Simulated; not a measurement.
The numbers below are computed, except where a source is named.
All-electron atom: Nd+ in [Kr] 4d10 4f4 5s1 5p6 6s1 7s1 (not the ground configuration).

Level of theory: Dirac Kohn-Sham, PBE, spin-unpolarised, spherical densities, finite nucleus; open shells fill j = l - 1/2 first; Fermi nuclear charge, rms radius 4.9123 fm (a radial shooting solver on a logarithmic mesh with Libxc functionals).

Energy parts (eV):
part                      energy
total                 -261976.39
kinetic                282489.11
electron-nucleus      -639247.34
Hartree                100838.98
exchange-correlation    -6057.14

Orbitals (lengths in bohr, moments of r in powers of bohr; r(90%) holds 90 % of the orbital's charge):
| orbital | occ. | eigenvalue (eV) | <r^2> | r(90%) | <r> |
|---|---|---|---|---|---|
| 1s1/2 | 2 | -43372.70 | 0.0007600 | 0.0426 | 0.02363 |
| 2s1/2 | 2 | -7024.688 | 0.01197 | 0.156 | 0.1005 |
| 2p1/2 | 2 | -6646.915 | 0.008750 | 0.139 | 0.08422 |
| 2p3/2 | 4 | -6126.830 | 0.01000 | 0.147 | 0.09063 |
| 3s1/2 | 2 | -1535.311 | 0.08094 | 0.391 | 0.2659 |
| 3p1/2 | 2 | -1373.920 | 0.07596 | 0.384 | 0.2556 |
| 3p3/2 | 4 | -1270.086 | 0.08331 | 0.401 | 0.2681 |
| 3d3/2 | 4 | -988.9763 | 0.06758 | 0.374 | 0.2394 |
| 3d5/2 | 6 | -966.5289 | 0.06966 | 0.380 | 0.2433 |
| 4s1/2 | 2 | -317.0968 | 0.4167 | 0.873 | 0.6075 |
| 4p1/2 | 2 | -256.1933 | 0.4431 | 0.908 | 0.6240 |
| 4p3/2 | 4 | -233.7168 | 0.4838 | 0.949 | 0.6522 |
| 4d3/2 | 4 | -133.6167 | 0.5712 | 1.06 | 0.7015 |
| 4d5/2 | 6 | -129.6467 | 0.5876 | 1.07 | 0.7116 |
| 5s1/2 | 1 | -54.4497 | 2.369 | 2.08 | 1.453 |
| 5p1/2 | 2 | -37.8056 | 2.968 | 2.36 | 1.621 |
| 5p3/2 | 4 | -34.5676 | 3.269 | 2.47 | 1.701 |
| 4f5/2 | 4 | -16.3432 | 1.385 | 1.78 | 1.027 |
| 4f7/2 | 0 | -15.9174 | 1.420 | 1.80 | 1.039 |
| 6s1/2 | 1 | -11.5893 | 14.45 | 5.16 | 3.591 |
| 6p1/2 | 0 | -8.0437 | 21.32 | 6.34 | 4.348 |
| 6p3/2 | 0 | -7.6103 | 23.38 | 6.64 | 4.554 |
| 7s1/2 | 1 | -4.4114 | 64.65 | 10.6 | 7.653 |

The highest occupied level is 7s1/2 at -4.411 eV. The configuration is held as typed, so some empty levels lie below it. Summed over all electrons, <r^2> = 116.9 bohr^2, which gives a Langevin (diamagnetic) susceptibility term of -92.6 x 10^-6 cm^3/mol.

The calculation behind this needed 0.12 s of wall time on one thread (processor not recorded).
